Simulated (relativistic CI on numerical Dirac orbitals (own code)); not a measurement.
Level scheme of Sg⁹⁶⁺

Method of calculation: Dirac-Coulomb-Breit CI, separate exchange-only KLI orbitals for each configuration, model QED (radiative potential, 1s self-energy scaled to tabulated hydrogen-like ionisation energies), unscaled Slater integrals (own radial code, finite nucleus).

Configurations in the expansion (outside the closed core 1s2): 2s²2p⁶, 2s²2p⁵3s, 2s²2p⁵3p, 2s²2p⁵3d, 2s2p⁶3s, 2s2p⁶3p, 2s²2p⁵4s, 2s²2p⁵4p, 2s2p⁶3d, 2s²2p⁵4d, 2s²2p⁴3s², 2s²2p⁵4f, 2s²2p⁴3s3p, 2s²2p⁴3s3d, 2s²2p⁴3p², 2s²2p⁴3p3d. Levels of other configurations are missing.

| No. | Configuration | Term | J | E (Ry) | % | Landé g | jj configuration (%) |
| --- | --- | --- | --- | --- | --- | --- | --- |
| 1 | 2s²2p⁶ | ¹S | 0 | 0.00 | 100 |  | closed (100) |
| 2 | 2s²2p⁵3s | ³P° | 2 | 1224.17 | 100 | 1.432 | 2p3/2^3 3s (100) |
| 3 | 2s²2p⁵3s | ¹P° | 1 | 1225.29 | 67 | 1.084 | 2p3/2^3 3s (100) |
| 4 | 2s²2p⁵3p | ³D | 2 | 1243.99 | 50 | 1.098 | 2p3/2^3 3p1/2 (100) |
| 5 | 2s²2p⁵3p | ³P | 1 | 1244.11 | 50 | 1.423 | 2p3/2^3 3p1/2 (100) |
| 6 | 2s²2p⁵3p | ³D | 3 | 1412.29 | 100 | 1.280 | 2p3/2^3 3p3/2 (100) |
| 7 | 2s²2p⁵3p | ¹P | 1 | 1412.45 | 56 | 1.276 | 2p3/2^3 3p3/2 (100) |
| 8 | 2s²2p⁵3p | ³P | 2 | 1414.03 | 67 | 1.280 | 2p3/2^3 3p3/2 (100) |
| 9 | 2s²2p⁵3p | ¹S | 0 | 1421.27 | 65 |  | 2p3/2^3 3p3/2 (100) |
| 10 | 2s²2p⁵3d | ³P° | 0 | 1430.97 | 100 |  | 2p3/2^3 3d3/2 (100) |
| 11 | 2s²2p⁵3d | ³F° | 3 | 1431.45 | 53 | 1.013 | 2p3/2^3 3d3/2 (100) |
| 12 | 2s²2p⁵3d | ³P° | 1 | 1431.93 | 58 | 1.047 | 2p3/2^3 3d3/2 (100) |
| 13 | 2s²2p⁵3d | ³D° | 2 | 1432.80 | 54 | 1.016 | 2p3/2^3 3d3/2 (100) |
| 14 | 2s²2p⁵3d | ³F° | 4 | 1464.11 | 100 | 1.203 | 2p3/2^3 3d5/2 (100) |
| 15 | 2s²2p⁵3d | ¹D° | 2 | 1465.16 | 47 | 1.175 | 2p3/2^3 3d5/2 (100) |
| 16 | 2s²2p⁵3d | ³D° | 3 | 1466.25 | 71 | 1.196 | 2p3/2^3 3d5/2 (100) |
| 17 | 2s²2p⁵3d | ¹P° | 1 | 1469.23 | 62 | 1.072 | 2p3/2^3 3d5/2 (100) |
| 18 | 2s²2p⁵3s | ³P° | 0 | 1820.34 | 100 |  | 2p1/2 2p3/2^4 3s (100) |
| 19 | 2s²2p⁵3s | ³P° | 1 | 1820.47 | 66 | 1.250 | 2p1/2 2p3/2^4 3s (100) |
| 20 | 2s²2p⁵4s | ³P° | 2 | 1832.64 | 100 | 1.437 | 2p3/2^3 4s (100) |
| 21 | 2s²2p⁵4s | ¹P° | 1 | 1833.01 | 67 | 1.078 | 2p3/2^3 4s (100) |
| 22 | 2s²2p⁵3p | ³D | 1 | 1838.76 | 74 | 0.583 | 2p1/2 2p3/2^4 3p1/2 (100) |
| 23 | 2s²2p⁵4p | ³D | 2 | 1840.58 | 50 | 1.103 | 2p3/2^3 4p1/2 (100) |
| 24 | 2s²2p⁵4p | ³P | 1 | 1840.63 | 50 | 1.416 | 2p3/2^3 4p1/2 (100) |
| 25 | 2s²2p⁵3p | ³P | 0 | 1846.31 | 65 |  | 2p1/2 2p3/2^4 3p1/2 (99) |
| 26 | 2s2p⁶3s | ³S | 1 | 1884.08 | 100 | 1.915 | 2s 3s (100) |
| 27 | 2s2p⁶3s | ¹S | 0 | 1889.43 | 99 |  | 2s 3s (99) |
| 28 | 2s2p⁶3p | ³P° | 1 | 1903.93 | 67 | 1.251 | 2s 3p1/2 (100) |
| 29 | 2s2p⁶3p | ³P° | 0 | 1904.32 | 100 |  | 2s 3p1/2 (100) |
| 30 | 2s²2p⁵4p | ³D | 3 | 1909.41 | 100 | 1.287 | 2p3/2^3 4p3/2 (100) |

Energies count from the lowest computed level; ° marks odd parity. Filled j subshells are mostly left out of the jj labels.

The mean weight of the leading LS term, summed over parents, in these 30 levels is 75 %, and that of the leading jj configuration (from the same eigenvectors) 100 %, so jj coupling describes them better and the LS labels are nominal.

At this charge energies of transitions that change n are usually good to better than 1 %, and those within a shell (Δn = 0) to a few per cent.

LS names give the leading component of a level, which can be under half, so a name can repeat, a term be missing and a line seem to break the LS rules.

Timing: the run behind this needed 2 s on one thread (processor not recorded).
